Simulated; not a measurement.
The gradient vanishes at this geometry of InO(CH3).

```xyz
6

In     0.0000     0.0000     1.2863
O      0.0000     0.0000     3.1318
C      0.0000     0.0000    -0.8363
H      1.0364     0.0000    -1.1940
H     -0.5182    -0.8976    -1.1940
H     -0.5182     0.8976    -1.1940
```
Charge 0, spin multiplicity 1.

**Question.** Is this stationary point a minimum or a saddle point for PBE-D3(BJ)/def2-TZVP with def2 ECPs, restricted as run? Give the evidence from the Hessian.

**Answer.** Minimum. Vibrational wavenumbers (cm⁻¹): 139, 139, 494, 724, 724, 789, 1160, 1403, 1403, 2996, 3096, 3096. The finite-difference Hessian keeps the D3 coordination weights fixed.
